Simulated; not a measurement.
The numbers below are computed, except where a source is named.
Species: Fr. Configuration: [Rn] 7s1.

Level of theory: scalar-relativistic Kohn-Sham, PBE, spin-polarised, spherical densities, point nucleus; open shells are filled with parallel spins first (spin-orbit coupling, left out, can overturn this in heavy ions); hard spherical wall at 4 bohr (a radial shooting solver on a logarithmic mesh with Libxc functionals).

Energy parts (hartree):
part                       energy
total                 -24257.4760
kinetic                27958.8764
electron-nucleus      -60994.9869
Hartree                 9207.0583
exchange-correlation    -428.4238

Orbitals (lengths in bohr, moments of r in powers of bohr; r(max) is where P^2 peaks; r(90%) holds 90 % of the orbital's charge):
orbital,occ.,eigenvalue (hartree),<r>,r(max),r(90%)
1s up,1,-3726.734,0.01479,0.008941,0.0272
1s down,1,-3726.732,0.01479,0.008941,0.0272
2s up,1,-681.4345,0.06218,0.05249,0.0969
2s down,1,-681.4339,0.06218,0.05249,0.0969
2p up,3,-575.6728,0.05719,0.04426,0.0934
2p down,3,-575.6722,0.05719,0.04426,0.0934
3s up,1,-167.8009,0.1604,0.1482,0.235
3s down,1,-167.8002,0.1604,0.1482,0.235
3p up,3,-138.0087,0.1635,0.1497,0.245
3p down,3,-138.0080,0.1635,0.1497,0.245
3d up,5,-110.0014,0.1484,0.1221,0.230
3d down,5,-110.0007,0.1484,0.1221,0.230
4s up,1,-40.31126,0.3501,0.3315,0.501
4s down,1,-40.31012,0.3501,0.3315,0.501
4p up,3,-30.56555,0.3751,0.3519,0.542
4p down,3,-30.56428,0.3751,0.3519,0.542
4d up,5,-20.03048,0.3914,0.3561,0.580
4d down,5,-20.02905,0.3914,0.3561,0.580
4f up,7,-8.59468,0.3973,0.3143,0.622
4f down,7,-8.59318,0.3973,0.3143,0.622
5s up,1,-7.78364,0.7502,0.7039,1.06
5s down,1,-7.78103,0.7501,0.7040,1.06
5p up,3,-4.91273,0.8489,0.7830,1.21
5p down,3,-4.90945,0.8486,0.7830,1.21
5d up,5,-1.76725,1.041,0.9089,1.54
5d down,5,-1.76181,1.040,0.9084,1.54
6s up,1,-0.75155,1.767,1.594,2.53
6s down,1,-0.74189,1.762,1.596,2.52
6p up,3,-0.14973,2.088,1.954,2.91
6p down,3,-0.13543,2.075,1.945,2.89
6d up,0,0.53388,2.426,2.522,3.21
6d down,0,0.55910,2.412,2.491,3.21
7s up,1,0.78978,2.501,2.923,3.38
7s down,0,0.82543,2.503,2.922,3.38
7p up,0,1.30482,2.438,3.076,3.43
7p down,0,1.33518,2.452,3.079,3.44

The highest occupied level is 7s up at 21.491 eV. The configuration is held as typed, so some empty levels lie below it. The pressure on the wall is 214 GPa. Spin moment in Bohr magnetons: 1. Summed over all electrons, <r^2> = 66.99 bohr^2, which gives a Langevin (diamagnetic) susceptibility term of -53.1 x 10^-6 cm^3/mol. The density falls to 0.001 e/bohr^3 at r = 3.75 bohr.

Run time: the calculation behind this took 0.34 s of wall time on one thread (processor not recorded).
